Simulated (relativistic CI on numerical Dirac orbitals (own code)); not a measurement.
These numbers are calculated, not measured: Dirac-Coulomb-Breit CI, separate exchange-only KLI orbitals for each configuration, model QED (radiative potential, 1s self-energy scaled to tabulated hydrogen-like ionisation energies up to Z = 110 and extrapolated), unscaled Slater integrals (own radial code, finite nucleus).

Configurations in the expansion (outside the closed core [Ne]): 3s2.3p6.3d4, 3s2.3p5.3d5, 3s2.3p4.3d6, 3s.3p6.3d5, 3p6.3d6, 3s2.3p6.3d3.4s, 3s.3p5.3d6, 3s2.3p6.3d3.4p, 3s2.3p6.3d3.4d, 3s2.3p4.3d5.4s, 3s2.3p5.3d4.4s, 3s2.3p6.3d3.4f, 3s2.3p6.3d2.4s2, 3s2.3p4.3d5.4p, 3s2.3p5.3d4.4p, 3s2.3p6.3d2.4s.4p, 3s2.3p6.3d2.4s.4d, 3s2.3p5.3d3.4s2, 3s2.3p6.3d3.5s, 3s2.3p6.3d2.4p2, 3s2.3p6.3d3.5p, 3s2.3p6.3d2.4p.4d, 3s2.3p5.3d3.4s.4p, 3s.3p6.3d4.4s, 3s2.3p6.3d3.5d, 3s2.3p6.3d3.5g, 3s.3p6.3d3.4s2, 3s2.3p6.3d3.6s. Levels of other configurations are missing.

At this charge energies of transitions that change n are usually good to better than 1 %, and those within a shell (Δn = 0) to a few per cent.

Outline of the computed level scheme of Lv XCV. Lowest level of each configuration: 3s2.3p6.3d4 3P_0 at 0.00 eV; 3s2.3p5.3d5 3F°_4 at 1142.33 eV.

Some strong electric-dipole decays among the lowest 45 levels: 3s2.3p5.3d5 3D°_1 → 3s2.3p6.3d4 3P_0 (1.3e+13 s⁻¹); 3s2.3p5.3d5 3G°_5 → 3s2.3p6.3d4 1G_4 (2.1e+12 s⁻¹); 3s2.3p5.3d5 3P°_2 → 3s2.3p6.3d4 3P_1 (2.1e+12 s⁻¹); 3s2.3p5.3d5 3D°_2 → 3s2.3p6.3d4 3P_1 (1.9e+12 s⁻¹); 3s2.3p5.3d5 3F°_4 → 3s2.3p6.3d4 3F_3 (8.4e+11 s⁻¹); 3s2.3p5.3d5 3G°_5 → 3s2.3p6.3d4 1G_4 (7.3e+11 s⁻¹); 3s2.3p5.3d5 3D°_3 → 3s2.3p6.3d4 1D_2 (5.5e+11 s⁻¹); 3s2.3p5.3d5 3F°_2 → 3s2.3p6.3d4 3P_1 (3.8e+11 s⁻¹).

LS names give the leading component of a level, which can be under half, so a name can repeat, a term be missing and a line seem to break the LS rules.

The calculation behind this needed 27 s (wall time) on one thread (processor not recorded).
